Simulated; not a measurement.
Results of a calculation; reference values are marked as such.
Br, configuration [Ar] 3d10 4s2 4p5. Level of theory: Dirac Kohn-Sham, PBE, spin-unpolarised, spherical densities, finite nucleus; open shells fill j = l - 1/2 first; Fermi nuclear charge, rms radius 4.1629 fm (a radial shooting solver on a logarithmic mesh with Libxc functionals).

Normalised radial functions P(r) = r R(r) (large component), r in bohr:

```
   r/bohr * 3d5/2, o 4p1/2 (the largest magnitude, 1.29, reaches the edge; | marks zero, & curves that meet)
 0.002468                             &
 0.002827                             &
 0.003239                             &
 0.003711                             &
 0.004218                             &
 0.004833                             &
 0.005537                             &
 0.006343                             &
 0.007267                             &
 0.008326                             &
 0.009539                             &
  0.01093                             &
  0.01252                             &
  0.01434                             *o
  0.01643                             *o
  0.01883                             *o
  0.02157                             *o
  0.02471                             *o
  0.02831                             *o
  0.03244                             * o
  0.03687                             * o
  0.04224                             |*o
  0.04839                             |* o
  0.05544                             |* o
  0.06352                             | * o
  0.07277                             |  *o
  0.08338                             |  *o
  0.09552                             |   o*
   0.1094                             |   o *
   0.1254                             |   o   *
   0.1436                             |  o      *
   0.1646                             | o         *
   0.1886                             |o             *
    0.216                            o|                 *
   0.2475                          o  |                   *
   0.2835                        o    |                      *
   0.3223                       o     |                        *
   0.3692                      o      |                         *
    0.423                      o      |                          *
   0.4846                       o     |                          *
   0.5552                        o    |                        *
   0.6361                           o |                      *
   0.7288                             |o                  *
   0.8349                             |    o           *
   0.9566                             |       o     *
    1.096                             |         *o
    1.256                             |       *     o
    1.439                             |    *         o
    1.648                             |  *            o
    1.888                             | *            o
    2.163                             |*            o
    2.478                             |*          o
    2.817                             *         o
    3.227                             *       o
    3.697                             *     o
    4.236                             *   o
    4.853                             * o
     5.56                             *o
     6.37                             *o
    7.298                             &
```

3d5/2: eigenvalue -66.199 eV, 0 radial nodes, <r> = 0.592 bohr, 90 % of the charge inside 0.976 bohr. 4p1/2: eigenvalue -8.170 eV, 2 radial nodes at r = 0.198, 0.695 bohr, <r> = 2.07 bohr, 90 % of the charge inside 3.21 bohr.

Timing: the run behind this took 0.16 s on one thread (processor not recorded).
